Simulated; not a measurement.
Consider the redistribution: `C[SiH](F)N[SiH2]F` + `C[SiH2][SiH](O)F` → `O[SiH](F)N[SiH2]F` + `C[SiH2][SiH](C)F`.

Computed with an electronic-structure code on PBE0-D4/def2-TZVP structures; ΔE is electronic, products minus reactants. CCSD(T)/CBS is the MP2 limit (def2-TZVPP, def2-QZVPP) plus CCSD(T) − MP2 in def2-TZVPP, frozen cores. DFT in def2-TZVPP. HSE06 is defined as in plane-wave codes. One conformer a species, not always the lowest.

| level | ΔE (kJ/mol) |
| --- | --- |
| HSE06 | -2.4 |
| BHLYP | -1.6 |

(1) What does CCSD(T)/CBS give? (An estimate is asked.)

Largest T1 diagnostic among the species: 0.012.

## Answers

(1) Computed: -2.3 kJ/mol. The listed levels differ from it by -0.1, 0.7 kJ/mol.

Leaving LDA and LC-ωPBE aside and taking each functional with its dispersion term where it has one, the values, not all of them listed here, spread over 4.4 kJ/mol, from r2SCAN0-D4 to BLYP-D4.

CCSD(T)/CBS has its own doubt, a few kJ/mol and more with outer-core shells, so smaller differences from it don't rank the levels.

Wall times of runs on species here: CCSD(T)/def2-TZVPP single point (4 runs), 3 s to 6.1 min each. They ran on 2 to 4 threads of various AMD EPYC and Arm Neoverse processors, plus one NVIDIA H100 GPU for 2 of the runs. Shared hosts and GPUs; development build.
